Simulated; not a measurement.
Values are calculated unless marked as measured or tabulated.
Numerical settings for neutral radium, [Rn] 7s2. Code: a radial shooting solver on a logarithmic mesh with Libxc functionals. Model: scalar-relativistic Kohn-Sham, BLYP, spin-polarised, spherical densities, point nucleus. The defaults (mesh step 0.008 in ln r, mesh end at 40 bohr or more with all orbitals vanishing there, Anderson mixing 0.5 over 9 steps, residual threshold near 1e-9 with the energy settled to 1e-9 hartree or 1e-11 of itself, here a cap of 72 iterations) give E = -24975.498 hartree and 7s at -3.136 eV in 14 iterations. Times are rough (one thread of a shared host). Changes against that run (0 stands for a change within the tolerance of the run):

mesh step in ln r 0.08: iterations 2; converged no; E (mhartree) diverged; CPU (s) 0.09
mesh step in ln r 0.03: iterations 14; converged yes; E (mhartree) +0.0162; e(7s) (meV) 0; CPU (s) 0.15
mesh step in ln r 0.2: iterations 4; converged no; E (mhartree) diverged; CPU (s) 0.02
mesh end (bohr) 3: iterations 13; converged level above zero; E (mhartree) +6.29e+03; e(7s) (meV) +6.91e+04; CPU (s) 0.39
mesh end (bohr) 12: iterations 14; converged yes; E (mhartree) +1.09; e(7s) (meV) +64.8; CPU (s) 0.45
residual threshold 1e-05: iterations 10; converged yes; E (mhartree) 0; e(7s) (meV) -0.019; CPU (s) 0.37
residual threshold 0.1: iterations 10; converged yes; E (mhartree) 0; e(7s) (meV) -0.019; CPU (s) 0.37
mixing 0.2: iterations 17; converged yes; E (mhartree) 0; e(7s) (meV) 0; CPU (s) 0.55
linear mixing, mixing 0.2: iterations 72; converged no; E (mhartree) 0; e(7s) (meV) 0; CPU (s) 1.8
linear mixing, mixing 0.5: iterations 30; converged yes; E (mhartree) 0; e(7s) (meV) 0; CPU (s) 0.77
mixing history 3: iterations 15; converged yes; E (mhartree) 0; e(7s) (meV) 0; CPU (s) 0.46
iteration cap 3: iterations 3; converged no; E (mhartree) -171; e(7s) (meV) -438; CPU (s) 0.14

Settled on a wrong energy, with an occupied level pushed above zero by the early mesh end: mesh end (bohr) 3 (+6.29 hartree). Apart from these: settings that end as converged yet miss the energy by more than 1 mhartree: mesh end (bohr) 12 (+0.00109 hartree). A mesh that ends early acts as a hard wall.

Hardware used for the timed runs behind this: one thread of Arm Neoverse N1. The machines were shared with other jobs.
